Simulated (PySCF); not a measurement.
Species: C3H6FOSi (doublet state).
Geometry (GFN2-xTB, Å), atoms numbered from 1 in this order:
```xyz
12
C3H6FOSi angstrom
C     -1.6600   -0.1795   -0.6018
C     -0.9946   -0.3571    0.5255
C      0.0137    0.6056    1.0554
O      1.3109    0.0129    1.0883
Si     2.2814   -0.3843   -0.1243
F      2.3310    0.8584   -1.1731
H     -1.5361    0.7109   -1.1963
H     -2.3643   -0.9062   -0.9690
H     -1.1131   -1.2599    1.1093
H     -0.2112    0.8754    2.0923
H      0.0457    1.5106    0.4415
H      1.8978   -1.4874   -0.9797
```

The hyperfine couplings belong to this conformer and change with its torsions.

Identity: `C=CCO[SiH]F` [radical].

Computed, not measured: PySCF 2.14.0, UKS B3LYP, pcH-1 on C F H O Si, non-relativistic, mean-field spin-orbit, GIAO. Geometry: GFN2-xTB, one conformer, isolated molecule. Couplings are sensitive to structure, and on GFN2-xTB geometries they can be far from those on DFT ones, by a factor of two or more for some ions and for spin on atoms past the first row. The SCF solution wasn't tested for stability.

Problem. The isotropic 13C couplings are +21.8, +1.8, -0.8 MHz. Assign them to C1; C2; C3.

Solution. 
```
site  a_iso (MHz)  ρ(0) (bohr⁻³)          position  distance from Si5 (Å)  spin population  largest |T| (MHz)
  C1         +1.8        +0.0016  4 bonds from Si5                   3.98             0.00                0.4
  C2         -0.8        -0.0007  3 bonds from Si5                   3.34             0.00                0.5
  C3        +21.8        +0.0194  2 bonds from Si5                   2.74            +0.03                6.3
```

ρ(0) is the spin density at the nucleus and T the dipolar tensor; a_iso includes a spin–orbit part; entries for several nuclei are means. The largest Mulliken spin populations are on Si5 (+0.82) and H12 (+0.11). Si5 is the only atom above +0.15. The angles at Si5 add up to 328.9°, so it is pyramidal.

Class means assume fast exchange of nuclei equivalent by connectivity; if that motion is slow, each nucleus keeps its own coupling.

Timing: the PySCF run behind this (12 atoms in its input) needed 45 s of wall time on one thread of Arm Neoverse V1, with a peak memory of 0.84 GiB. The host was shared with other jobs, which can slow a run.
